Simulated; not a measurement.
The gradient vanishes at this geometry of isotetrasilane (point group C2v).

```xyz
14

Si    -2.3111     1.1267     0.0000
Si     0.1047     0.5944     0.0000
Si     2.5568     0.2679     0.0000
Si    -0.3237    -1.8352     0.0000
H     -3.7881     1.5026     0.0000
H     -1.8648     2.5833     0.0000
H     -2.6907    -0.4078     0.0000
H      0.3660     2.0741     0.0000
H      4.0731     0.1147     0.0000
H      2.6366     1.7892     0.0000
H      2.3875    -1.3042     0.0000
H     -0.5850    -3.3195     0.0000
H      1.2148    -1.8565     0.0000
H     -1.7763    -1.3297     0.0000
```
Charge 0, spin multiplicity 1.

### Question
Minimum or saddle, according to PBE0-D3(BJ)/def2-TZVP, restricted?

### Answer
Saddle of order 5, 2522i, 1152i, 661i, 319i, 216i cm⁻¹ (imaginary values below 40i cm⁻¹ count as noise). Harmonic wavenumbers (cm⁻¹): 2522i, 1152i, 661i, 319i, 216i, 8i (the lowest ones). The lowest imaginary mode moves mainly H7, H11, H6, H10, H5. Stepping along it and relaxing lowers the energy by 9.96 eV: the bonds are kept (that point against this one: Si–Si 2.34/2.35 against 2.47 Å; H–Si 1.49 against 1.50 Å and longer; sorted bond angles differing by up to 69°), and the point group is then Cs (first-order saddle, 86i cm⁻¹). Further pushes lead 0.035 eV lower still, to a minimum (same bonds; C3v). The finite-difference Hessian keeps the D3 coordination weights fixed. The first point is a flat drawing relaxed within its plane: symmetry holds all four silicon atoms planar, and the large drop comes as they become tetrahedral.
